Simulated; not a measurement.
Born–Oppenheimer molecular dynamics of C2H8ClIn (12 atoms, charge 0, multiplicity 1). It starts at the highest image of a converged band, a first-order saddle point between two minima.

Level of theory: RKS PBE0-D4/def2-SVP.

```
ensemble                      : NVE (velocity Verlet)
time step                     : 0.5 fs
steps asked                   : 200
starting velocities drawn for : 300 K
seed                          : 2736
```

First frame:

```xyz
12
Properties=species:S:1:pos:R:3
In 0.015 0.534 -0.435
Cl 0.017 0.032 2.362
C 2.010 0.019 -1.048
H 2.109 -1.072 -1.144
H 2.229 0.479 -2.024
H 2.734 0.387 -0.308
C -1.990 0.041 -1.035
H -2.276 -0.922 -0.584
H -2.685 0.818 -0.690
H -2.055 -0.048 -2.130
H 0.034 2.045 0.683
H 0.028 1.288 1.632
```

How far do the bonds stretch over the last three quarters of this one trajectory? (Pairs bonded in most of those frames.)


| bond | mean (Å) | spread (Å) | shortest | longest |
| --- | --- | --- | --- | --- |
| In1–Cl2 | 2.534 | 0.303 | 2.11 | 2.91 |
| In1–C3 | 2.145 | 0.010 | 2.13 | 2.16 |
| In1–C7 | 2.150 | 0.026 | 2.11 | 2.19 |
| C3–H4 | 1.101 | 0.014 | 1.08 | 1.13 |
| C3–H5 | 1.100 | 0.010 | 1.08 | 1.12 |
| C3–H6 | 1.100 | 0.012 | 1.08 | 1.12 |
| C7–H8 | 1.101 | 0.015 | 1.08 | 1.13 |
| C7–H9 | 1.099 | 0.010 | 1.08 | 1.12 |
| C7–H10 | 1.102 | 0.009 | 1.09 | 1.12 |
| H11–H12 | 0.782 | 0.044 | 0.72 | 0.89 |

Pairs bonded in part of these frames only: In1–H11 13 %, In1–H12 9 %.

Mean temperature of the second half: 790 K. The conserved energy stayed within 0.11 meV per atom of its start (net change 0.082 meV per atom), so the integration is sound. The kinetic energy rose, since the run started high on the potential surface and went downhill. It ends in pieces (C2H6ClIn + H2), so much of that is their flight and rotation, not heat. A run of 0.1 ps of so small a system gives no equilibrium averages. The orbitals stay closed-shell, which can raise the energy where a bond breaks towards radicals; this wasn't checked here.

Run time: 6.5 min on 4 threads of Arm Neoverse V1, on a shared host, peak memory 0.28 GiB.
